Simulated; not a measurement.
Reaction (redistribution): `CBO[SiH2][SiH3]` + `CNC=[Se]` → `CN[SiH2][SiH3]` + `CBOC=[Se]`

Program: an electronic-structure code. Geometries: PBE0-D4/def2-TZVP. ΔE: electronic, gas phase. CCSD(T)/CBS is the MP2 limit (def2-TZVPP, def2-QZVPP) plus CCSD(T) − MP2 in def2-TZVPP, frozen cores. Functionals use def2-TZVPP. For Se outer-core shells are correlated without core-valence functions, which leaves a few kJ/mol of doubt a bond. Scalar relativity is left out up to krypton. Each species was taken in one conformer, which may not be the lowest.

`CBO[SiH2][SiH3]`:

```xyz
14

C     1.613   -1.299   -0.071
B     1.788    0.177    0.417
O     0.763    0.956    0.844
Si   -0.869    0.712    1.022
Si   -1.942    0.636   -1.061
H     0.602   -1.707    0.014
H     2.298   -1.957    0.473
H     1.921   -1.368   -1.121
H     2.875    0.694    0.419
H    -1.125   -0.546    1.776
H    -1.377    1.851    1.828
H    -1.440   -0.512   -1.864
H    -1.699    1.891   -1.820
H    -3.408    0.472   -0.856
```

`CNC=[Se]`:

Cartesian coordinates in Å:
```
C -0.814 0.647 0.402
N -0.019 -0.017 -0.601
C 1.016 -0.798 -0.322
Se 1.634 -1.189 1.307
H -1.261 -0.086 1.078
H -0.189 1.310 1.005
H -1.596 1.221 -0.092
H -0.264 0.122 -1.567
H 1.494 -1.210 -1.210
```

`CN[SiH2][SiH3]`:

Z-matrix (Å, degrees):
```
C
N 1 1.448
H 1 1.093 2 109.5
H 1 1.093 2 110.8 3 -117.7
H 1 1.098 2 113.9 3 120.2
Si 2 1.722 1 122.6 3 -37.9
H 2 1.008 1 113.6 3 171.6
Si 6 2.354 2 115.3 1 -62.4
H 6 1.491 2 108.4 1 58.0
H 6 1.489 2 107.1 1 176.3
H 8 1.490 6 110.9 2 -61.9
H 8 1.490 6 111.2 2 177.7
H 8 1.491 6 110.9 2 57.6
```

`CBOC=[Se]`:

```xyz
10

C    -0.028   -0.220   -1.347
B    -0.666    0.683   -0.260
O    -0.573    0.453    1.101
C     0.311   -0.240    1.799
Se    2.046   -0.330    1.530
H     0.798    0.333   -1.811
H     0.375   -1.168   -0.991
H    -0.751   -0.401   -2.149
H    -1.354    1.625   -0.521
H    -0.158   -0.733    2.650
```

| species | B2PLYP energy (Eh) |
| --- | --- |
| `CBO[SiH2][SiH3]` | -722.37139 |
| `CNC=[Se]` | -2535.07556 |
| `CN[SiH2][SiH3]` | -676.98532 |
| `CBOC=[Se]` | -2580.40957 |

(1) Work out ΔE.

Largest T1 diagnostic among the species: 0.017.

## Answers

(1) ΔE = (-676.98532) + (-2580.40957) − (-722.37139) − (-2535.07556) = 0.05206 Eh = +136.7 kJ/mol. CCSD(T)/CBS gives +133.3 kJ/mol.

In def2-TZVPP, CCSD(T) changes the Hartree–Fock value by −13.8 kJ/mol (the triples alone add −2.7 kJ/mol) and MP2 changes it by −8.2 kJ/mol. From PBE to PBE0 (25 % exact exchange), in def2-TZVPP and without D4, ΔE moves by +5.4 kJ/mol.

Wall-clock times of runs on species here (9 to 14 atoms): PBE0-D4/def2-TZVPP single point (4 runs), 1.8 to 5.5 s each; MP2/def2-QZVPP single point (4 runs), 13 to 51 s each; PBE0-D4/def2-TZVP relaxation (4 runs), 15 s to 3.9 min each; CCSD(T)/def2-TZVPP single point (4 runs), 36 s to 18 min each; PBE0-D4/def2-TZVP vibrational analysis (2 runs), 86 s to 4.1 min each. They ran on 4 threads of various Arm Neoverse and Intel Xeon processors (where recorded). Some hosts were shared, and the program was a development build.
